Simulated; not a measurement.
C2H9NSi2, SMILES `C=N[SiH](C)[SiH3]`. Total charge 0; spin multiplicity 1. The structure was optimised at the PBE0-D4/def2-TZVP level. It is one conformer, not always the lowest.

```xyz
14

C    -0.420    1.585   -1.754
N    -1.057    0.701   -1.126
Si   -0.339   -0.606   -0.213
C     1.522   -0.751   -0.393
Si   -0.951   -0.240    2.019
H     0.678    1.631   -1.825
H    -0.957    2.382   -2.283
H    -0.983   -1.854   -0.706
H     1.809   -0.899   -1.438
H     2.037    0.136   -0.017
H     1.884   -1.612    0.177
H    -0.368    1.043    2.502
H    -0.427   -1.336    2.882
H    -2.428   -0.180    2.177
```

(1) What is the dipole moment at r2SCAN/def2-TZVPP? (An estimate is asked.)

(2) And with PBE, B3LYP, ωB97M-V? (An estimate is asked.)

(3) Give the Mulliken charges with r2SCAN, PBE, B3LYP in def2-TZVPP. (An estimate is asked.)

Answers

(1) The calculation gave: 2.07 D, with components (1.89, 0.42, -0.72) D in this frame, pointing from negative to positive charge.

(2) The calculation gave: PBE 2.00 D, B3LYP 2.08 D, ωB97M-V 2.15 D.

(3) The calculation gave: 
```
atom  r2SCAN    PBE  B3LYP
  C1    0.02  -0.09  -0.10
  N2   -0.33  -0.22  -0.27
 Si3    0.41   0.33   0.41
  C4   -0.33  -0.40  -0.41
 Si5    0.16   0.09   0.14
  H6    0.05   0.07   0.08
  H7    0.07   0.09   0.11
  H8   -0.09  -0.07  -0.09
  H9    0.08   0.11   0.11
 H10    0.08   0.11   0.10
 H11    0.08   0.11   0.11
 H12   -0.07  -0.05  -0.07
 H13   -0.07  -0.05  -0.07
 H14   -0.06  -0.04  -0.05
```

B3LYP here is the variant with VWN-RPA as its local correlation; programs differ in this.

Program: an electronic-structure code.

Wall times of runs on this molecule (14 atoms): PBE0-D4/def2-TZVPP single point, 7 s; wB97M-V/def2-TZVPP single point, 26 s; PBE0-D4/def2-TZVP relaxation, 65 s. They ran on 4 threads of Arm Neoverse N1. The hosts were shared, and the program was a development build.
